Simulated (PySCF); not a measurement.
Method: PBE0-D4/def2-TZVP // PBE0-D3(BJ)/def2-SVP in PySCF 2.14.0.

```python
import json, numpy as np
from pyscf import gto, dft
from fastk import lowrank_exchange
atoms = """
C      1.599624    -0.373693    -0.019221
Ge     0.004399     0.720910     0.261447
C     -1.603621    -0.281845    -0.218582
H      1.674411    -0.677005    -1.073992
H      2.508642     0.184714     0.247091
H      1.554682    -1.280967     0.601237
H      0.094721     2.000401    -0.600410
H     -0.075498     1.151130     1.743529
H     -2.505139     0.329066    -0.066572
H     -1.563555    -0.585589    -1.275121
H     -1.688665    -1.187119     0.400593
"""
def scf(charge, spin, dm0=None):
    mol = gto.M(atom=atoms, basis='def2-tzvp', ecp={}, charge=charge, spin=spin, verbose=4, max_memory=5040)
    mf = dft.KS(mol, xc='pbe0').density_fit(auxbasis="def2-universal-jkfit")
    mf.disp = 'd4'
    mf.grids.level = 3
    mf.conv_tol = 1e-8
    mf.max_cycle = 60
    mf.kernel(dm0)
    if not mf.converged:
        mf = mf.newton().run(mf.mo_coeff, mf.mo_occ).undo_soscf()
    return mf
mf = scf(0, 0)
lowrank_exchange(mf)  # same exchange matrices as the stock routine, built faster for response steps
e, occ = np.ravel(mf.mo_energy), np.ravel(mf.mo_occ)
ev = 27.211386245988
occupied, empty = np.sort(e[occ > 0]) * ev, np.sort(e[occ == 0]) * ev
print("highest occupied levels (eV):", np.round(occupied[-6:], 3))
print("lowest empty levels (eV):", np.round(empty[:6], 3))
res = dict(converged=bool(mf.converged), energy=mf.e_tot, dispersion=float(mf.get_dispersion()) if mf.do_disp() else 0.0, nlc=bool(mf.do_nlc()), nao=mf.mol.nao, cycles=mf.cycles,
           occupied=occupied[-8:].tolist(), empty=empty[:8].tolist(), dipole=mf.dip_moment().tolist(), s2=float(mf.spin_square()[0]),
           mulliken=mf.mulliken_pop(verbose=3)[1].tolist(), meta_lowdin=mf.mulliken_meta(verbose=3)[1].tolist())
mf.grids = dft.gen_grid.Grids(mf.mol).set(level=1).build()  # coarser grid for the response steps
res["stable_to_uks"] = bool(mf.stability(internal=False, external=True, return_status=True)[3])
for singlet, n in ((True, 6), (False, 3)):
    td = mf.TDA(); td.singlet = singlet; td.nstates = n; td.conv_tol = 1e-4; td.kernel(); td.analyze(verbose=3)
    res["singlets" if singlet else "triplets"] = dict(e=(td.e * ev).tolist(), converged=np.ravel(td.converged).tolist(), f=td.oscillator_strength().tolist() if singlet else None)
dm = mf.make_rdm1()
res["vertical"] = []
for charge, spin in [(1, 1)]:
    ion = scf(charge, spin, np.array([dm / 2, dm / 2]) if dm.ndim == 2 else dm.sum(0))
    res["vertical"].append(dict(charge=charge, spin=spin, energy=ion.e_tot, converged=bool(ion.converged), s2=float(ion.spin_square()[0]), homo=float(np.ravel(ion.mo_energy)[np.ravel(ion.mo_occ) > 0].max() * ev)))
json.dump(res, open("result.json", "w"))
```

Output (fastk is a local helper that only speeds up exchange builds; the second block of atomic charges is the meta-Löwdin one):

```
nuclear repulsion = 203.618592876306
number of shells = 70
number of NR pGTOs = 256
number of NR cGTOs = 158
basis = def2-tzvp
ecp = {}

******** <class 'pyscf.df.df_jk.DFRKS'> ********
method = DFRKS
initial guess = minao
damping factor = 0
level_shift factor = 0
DIIS = <class 'pyscf.scf.diis.CDIIS'>
diis_start_cycle = 1
diis_space = 8
diis_damp = 0
SCF conv_tol = 1e-08
SCF conv_tol_grad = None
SCF max_cycles = 60
direct_scf = False
XC library pyscf.dft.libxc version 7.1.2
    S. Lehtola, C. Steigemann, M. J. T. Oliveira, and M. A. L. Marques,  SoftwareX 7, 1–5 (2018)
XC functionals = pbe0
    C. Adamo and V. Barone,  J. Chem. Phys. 110, 6158 (1999)
    M. Ernzerhof and G. E. Scuseria,  J. Chem. Phys. 110, 5029 (1999)
radial grids:
    Treutler-Ahlrichs [JCP 102, 346 (1995); DOI:10.1063/1.469408] (M4) radial grids

becke partition: Becke, JCP 88, 2547 (1988); DOI:10.1063/1.454033
grids dens level: 3
symmetrized grids: False
small_rho_cutoff = 0
Initial guess from minao.
tot grids = 127344
******** <class 'pyscf.df.df.DF'> ********
auxbasis = def2-universal-jkfit
Calc dispersion correction with DFTD4.
Parameters: xc=pbe0, atm=True
init E= -2156.92673667826
  HOMO = -0.341138411803437  LUMO = 0.00265212106462878  gap/eV = 9.35502
cycle= 1 E= -2157.63791643013  delta_E= -0.711  |g|= 0.725  |ddm|= 2.23
  HOMO = -0.265818419354783  LUMO = 0.0502238918736457  gap/eV = 8.59995
cycle= 2 E= -2157.60755722403  delta_E= 0.0304  |g|= 0.86  |ddm|= 0.77
  HOMO = -0.312887974777881  LUMO = 0.0398969272870589  gap/eV = 9.59977
cycle= 3 E= -2157.70142599807  delta_E= -0.0939  |g|= 0.0221  |ddm|= 0.442
  HOMO = -0.312917844421621  LUMO = 0.0403490945801988  gap/eV = 9.61288
cycle= 4 E= -2157.70155577998  delta_E= -0.00013  |g|= 0.00991  |ddm|= 0.0307
  HOMO = -0.313497813548944  LUMO = 0.0400471062616121  gap/eV = 9.62045
cycle= 5 E= -2157.70158674326  delta_E= -3.1e-05  |g|= 0.00198  |ddm|= 0.00937
  HOMO = -0.313203701071792  LUMO = 0.0401441720145184  gap/eV = 9.61509
cycle= 6 E= -2157.70158742766  delta_E= -6.84e-07  |g|= 0.000529  |ddm|= 0.00157
  HOMO = -0.313296325444169  LUMO = 0.040128851139909  gap/eV = 9.61719
cycle= 7 E= -2157.70158749002  delta_E= -6.24e-08  |g|= 7.08e-05  |ddm|= 0.000405
  HOMO = -0.313287094522705  LUMO = 0.0401296729187986  gap/eV = 9.61696
cycle= 8 E= -2157.70158749149  delta_E= -1.47e-09  |g|= 3.32e-06  |ddm|= 7.03e-05
  HOMO = -0.313287546793371  LUMO = 0.0401296162037685  gap/eV = 9.61697
Extra cycle  E= -2157.70158749149  delta_E= -4.55e-13  |g|= 2.12e-06  |ddm|= 6.47e-06
converged SCF energy = -2157.70158749149
highest occupied levels (eV): [-11.485 -11.094 -11.072  -8.853  -8.701  -8.525]
lowest empty levels (eV): [1.092 1.245 1.917 2.463 2.546 2.935]
Calc dispersion correction with DFTD4.
Parameters: xc=pbe0, atm=True
Dipole moment(X, Y, Z, Debye): -0.00397, -0.65572, -0.23779
 ** Mulliken atomic charges  **
charge of    0C =     -0.50432
charge of    1Ge =      0.19294
charge of    2C =     -0.50429
charge of    3H =      0.14017
charge of    4H =      0.14588
charge of    5H =      0.14020
charge of    6H =     -0.01842
charge of    7H =     -0.01843
charge of    8H =      0.14590
charge of    9H =      0.14016
charge of   10H =      0.14020
 ** Mulliken atomic charges  **
charge of    0C =     -0.55804
charge of    1Ge =      0.51844
charge of    2C =     -0.55804
charge of    3H =      0.12527
charge of    4H =      0.12913
charge of    5H =      0.12528
charge of    6H =     -0.08087
charge of    7H =     -0.08087
charge of    8H =      0.12913
charge of    9H =      0.12526
charge of   10H =      0.12529
tot grids = 37552
rhf_real2complex: lowest eigs of H = [0.30068273 0.30477731 0.31149232]
<class 'pyscf.df.df_jk.DFRKS'> wavefunction is stable in the real -> complex stability analysis
rhf_external: lowest eigs of H = [0.25680708 0.26002722 0.26443969]
<class 'pyscf.df.df_jk.DFRKS'> wavefunction is stable in the RHF/RKS -> UHF/UKS stability analysis

******** <class 'pyscf.tdscf.rks.TDA'> for <class 'pyscf.df.df_jk.DFRKS'> ********
nstates = 6 singlet
deg_eia_thresh = 1.000e-03
wfnsym = None
conv_tol = 0.0001
eigh lindep = 1e-12
eigh level_shift = 0
eigh max_cycle = 100

Excitation energies (eV)
[8.32935387 8.60496392 8.61840903 8.72648646 8.75673964 8.77548607]

** Singlet excitation energies and oscillator strengths **
Excited State   1:      8.32935 eV    148.85 nm  f=0.0723
Excited State   2:      8.60496 eV    144.08 nm  f=0.0690
Excited State   3:      8.61841 eV    143.86 nm  f=0.0128
Excited State   4:      8.72649 eV    142.08 nm  f=0.1483
Excited State   5:      8.75674 eV    141.59 nm  f=0.0172
Excited State   6:      8.77549 eV    141.28 nm  f=0.0000

******** <class 'pyscf.tdscf.rks.TDA'> for <class 'pyscf.df.df_jk.DFRKS'> ********
nstates = 3 triplet
deg_eia_thresh = 1.000e-03
wfnsym = None
conv_tol = 0.0001
eigh lindep = 1e-12
eigh level_shift = 0
eigh max_cycle = 100

Excitation energies (eV)
[7.89463298 7.90372118 8.04786463]

** Triplet excitation energies and oscillator strengths **
Excited State   1:      7.89463 eV    157.05 nm  f=0.0000
Excited State   2:      7.90372 eV    156.87 nm  f=0.0000
Excited State   3:      8.04786 eV    154.06 nm  f=0.0000

nuclear repulsion = 203.618592876306
number of shells = 70
number of NR pGTOs = 256
number of NR cGTOs = 158
basis = def2-tzvp
ecp = {}

******** <class 'pyscf.df.df_jk.DFUKS'> ********
method = DFUKS
initial guess = minao
damping factor = 0
level_shift factor = 0
DIIS = <class 'pyscf.scf.diis.CDIIS'>
diis_start_cycle = 1
diis_space = 8
diis_damp = 0
SCF conv_tol = 1e-08
SCF conv_tol_grad = None
SCF max_cycles = 60
direct_scf = False
number electrons alpha = 26  beta = 25
XC library pyscf.dft.libxc version 7.1.2
    S. Lehtola, C. Steigemann, M. J. T. Oliveira, and M. A. L. Marques,  SoftwareX 7, 1–5 (2018)
XC functionals = pbe0
    C. Adamo and V. Barone,  J. Chem. Phys. 110, 6158 (1999)
    M. Ernzerhof and G. E. Scuseria,  J. Chem. Phys. 110, 5029 (1999)
radial grids:
    Treutler-Ahlrichs [JCP 102, 346 (1995); DOI:10.1063/1.469408] (M4) radial grids

becke partition: Becke, JCP 88, 2547 (1988); DOI:10.1063/1.454033
grids dens level: 3
symmetrized grids: False
small_rho_cutoff = 0
tot grids = 127344
******** <class 'pyscf.df.df.DF'> ********
auxbasis = def2-universal-jkfit
Calc dispersion correction with DFTD4.
Parameters: xc=pbe0, atm=True
init E= -2157.70059311073
  alpha nocc = 26  HOMO = -0.313287160732618  LUMO = 0.0401296738787052
  beta  nocc = 25  HOMO = -0.319743516852554  LUMO = -0.31328716073262

WARN: HOMO -0.313287160732618 >= LUMO -0.31328716073262

cycle= 1 E= -2157.26916287919  delta_E= 0.431  |g|= 0.243  |ddm|= 0.461
  alpha nocc = 26  HOMO = -0.567371945526205  LUMO = -0.18619818999019
  beta  nocc = 25  HOMO = -0.565049976383932  LUMO = -0.550081918949143
  HOMO = -0.565049976384  LUMO = -0.550081918949  gap/eV = 0.40730
cycle= 2 E= -2157.27362836261  delta_E= -0.00447  |g|= 0.275  |ddm|= 0.468
  alpha nocc = 26  HOMO = -0.543537527890984  LUMO = -0.147630698919397
  beta  nocc = 25  HOMO = -0.540522306490204  LUMO = -0.477953895424196
  HOMO = -0.54052230649  LUMO = -0.477953895424  gap/eV = 1.70257
cycle= 3 E= -2157.31129284165  delta_E= -0.0377  |g|= 0.0225  |ddm|= 0.174
  alpha nocc = 26  HOMO = -0.535648857065098  LUMO = -0.142481575651179
  beta  nocc = 25  HOMO = -0.532093328845131  LUMO = -0.466311857053977
  HOMO = -0.532093328845  LUMO = -0.466311857054  gap/eV = 1.79001
cycle= 4 E= -2157.31152468447  delta_E= -0.000232  |g|= 0.0101  |ddm|= 0.0261
  alpha nocc = 26  HOMO = -0.535243477088123  LUMO = -0.142222939694622
  beta  nocc = 25  HOMO = -0.531718841858304  LUMO = -0.464909840025165
  HOMO = -0.531718841858  LUMO = -0.464909840025  gap/eV = 1.81797
cycle= 5 E= -2157.3115664013  delta_E= -4.17e-05  |g|= 0.00336  |ddm|= 0.01
  alpha nocc = 26  HOMO = -0.535637268361125  LUMO = -0.142428051259828
  beta  nocc = 25  HOMO = -0.53204315761787  LUMO = -0.464693466574769
  HOMO = -0.532043157618  LUMO = -0.464693466575  gap/eV = 1.83268
cycle= 6 E= -2157.31157352417  delta_E= -7.12e-06  |g|= 0.00158  |ddm|= 0.00521
  alpha nocc = 26  HOMO = -0.535501170441197  LUMO = -0.142443968815864
  beta  nocc = 25  HOMO = -0.532021530822561  LUMO = -0.464627857999325
  HOMO = -0.532021530823  LUMO = -0.464627857999  gap/eV = 1.83388
cycle= 7 E= -2157.31157474009  delta_E= -1.22e-06  |g|= 0.000449  |ddm|= 0.00169
  alpha nocc = 26  HOMO = -0.535553243341116  LUMO = -0.142464233689243
  beta  nocc = 25  HOMO = -0.532059533655391  LUMO = -0.464605707076444
  HOMO = -0.532059533655  LUMO = -0.464605707076  gap/eV = 1.83551
cycle= 8 E= -2157.31157490174  delta_E= -1.62e-07  |g|= 0.000119  |ddm|= 0.000613
  alpha nocc = 26  HOMO = -0.535549437150536  LUMO = -0.142458659704682
  beta  nocc = 25  HOMO = -0.532054362771938  LUMO = -0.464602385075942
  HOMO = -0.532054362772  LUMO = -0.464602385076  gap/eV = 1.83546
cycle= 9 E= -2157.31157491173  delta_E= -9.99e-09  |g|= 9.74e-05  |ddm|= 0.000191
  alpha nocc = 26  HOMO = -0.535546849363975  LUMO = -0.14245909382522
  beta  nocc = 25  HOMO = -0.532052814189266  LUMO = -0.464601395062587
  HOMO = -0.532052814189  LUMO = -0.464601395063  gap/eV = 1.83545
Extra cycle  E= -2157.31157489649  delta_E= 1.52e-08  |g|= 0.000192  |ddm|= 0.000219
converged SCF energy = -2157.31157489649  <S^2> = 0.76004669  2S+1 = 2.0100216
```

Cost: around 4 core-minutes (rough).
